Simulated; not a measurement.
`C[O][Bi]([CH3])[F]`. Total charge 0; spin multiplicity 1. Bi takes the def2 core potential.

Z-matrix (Å, degrees):
```
C
O 1 1.406
H 1 1.100 2 113.1
H 1 1.096 2 111.7 3 122.2
H 1 1.094 2 108.2 3 -118.9
Bi 2 2.053 1 119.3 3 -45.9
F 6 2.026 2 96.5 1 -76.1
C 6 2.220 2 89.8 1 -169.2
H 8 1.090 6 106.0 2 22.9
H 8 1.090 6 108.7 2 141.7
H 8 1.091 6 110.9 2 -96.9
```

Problem. List the harmonic frequencies (cm⁻¹, unscaled) at PBE0-D4/def2-TZVP. (An estimate is asked.)

Solution. Computed: 36, 62, 83, 123, 158, 195, 240, 496, 519, 549, 730, 735, 1106, 1173, 1188, 1195, 1435, 1441, 1471, 1485, 1500, 2982, 3049, 3063, 3087, 3168, 3181.

Problem. Is this a minimum?

Solution. Yes, all 27 modes are real.

Problem. Give the ideal-gas thermochemistry at 298.15 K and 1 bar (rigid rotor, harmonic oscillator; point group C1, symmetry number 1).

Solution. Zero-point energy 206.0 kJ/mol; H(298) − E = 231.1 kJ/mol; entropy 403.2 J/(mol·K), of which translation 178.9, rotation 115.9, vibration 108.4; G(298) − E = 110.9 kJ/mol. Modes under 100 cm⁻¹ are hindered rotations or soft bends, so the harmonic entropy is rough.

Wall-clock times of runs on this molecule (11 atoms): PBE0-D4/def2-TZVP relaxation, 71 s; PBE0-D4/def2-TZVP vibrational analysis, 1.9 min. They ran on 4 threads of Intel Xeon 6975P-C. The hosts were shared with other jobs. The program was a development build.
